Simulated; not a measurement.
Values are calculated unless marked as measured or tabulated.
Species: Al IV. Configuration: [He] 2s1 2p6 3s1 (not the ground configuration).

Level of theory: scalar-relativistic Kohn-Sham, r2SCAN, spin-polarised, spherical densities, finite nucleus; open shells are filled with parallel spins first; meta-GGA in the generalised Kohn-Sham scheme; Fermi nuclear charge, rms radius 3.061 fm (a radial shooting solver on a logarithmic mesh with Libxc functionals).

Energy parts (eV):
part                      energy
total                  -6436.055
kinetic                 6449.476
electron-nucleus      -14923.363
Hartree                 2497.806
exchange-correlation    -459.974

Orbitals (lengths in bohr, moments of r in powers of bohr; <r^-3> diverges for s and p1/2):
| orbital | occ. | eigenvalue (eV) | <r^-3> | <1/r> | <r^4> |
|---|---|---|---|---|---|
| 1s up | 1 | -1582.716 | - | 12.64 | 0.0009826 |
| 1s down | 1 | -1580.717 | - | 12.63 | 0.0009833 |
| 2s up | 1 | -165.0481 | - | 2.424 | 0.3432 |
| 2s down | 0 | -160.6641 | - | 2.407 | 0.3521 |
| 2p up | 3 | -125.1721 | 38.74 | 2.299 | 0.3615 |
| 2p down | 3 | -121.2165 | 38.77 | 2.294 | 0.3661 |
| 3s up | 1 | -39.1065 | - | 0.7111 | 26.53 |

The highest occupied level is 3s up at -39.106 eV. The configuration is held as typed, so some empty levels lie below it. Summed over all electrons, <r^2> = 7.115 bohr^2, which gives a Langevin (diamagnetic) susceptibility term of -5.64 x 10^-6 cm^3/mol. The density falls to 0.001 e/bohr^3 at r = 3.10 bohr.

Timing: the run behind this took 0.16 s (wall time) on one thread (processor not recorded).
